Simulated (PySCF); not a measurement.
## Working with the constants of BAt⁻

UHF-SCS-MP2 constants of BAt⁻, ²Π (doublet), unpaired electrons π ↑ (B aug-cc-pVDZ, At aug-cc-pVDZ-PP with ECP60; scalar-relativistic core potentials (PySCF 2.14); masses 11.0093 and 209.9871 u):

```
ωe              : 256.9 cm⁻¹
ωexe            : 3.8 cm⁻¹
Be              : 0.24244 cm⁻¹
αe              : 0.00417 cm⁻¹
D (centrifugal) : 8.63e-07 cm⁻¹
```

Give the vibrational terms G(v) and spacings up to v = 6.

G(v) = ωe(v+½) − ωexe(v+½)².

| v | G(v) (cm⁻¹) | G(v) − G(v−1) | Bv (cm⁻¹) |
| --- | --- | --- | --- |
| 0 | 127 |  | 0.2404 |
| 1 | 377 | 249 | 0.2362 |
| 2 | 618 | 242 | 0.2320 |
| 3 | 853 | 234 | 0.2278 |
| 4 | 1079 | 226 | 0.2237 |
| 5 | 1298 | 219 | 0.2195 |
| 6 | 1509 | 211 | 0.2153 |

Correlated steps freeze 5 core orbitals. These are scalar-relativistic numbers at best; spin–orbit coupling would shift them, the dissociation energy most. The state is the lowest determinant that a PBE0 search found; another state may lie lower at other levels.
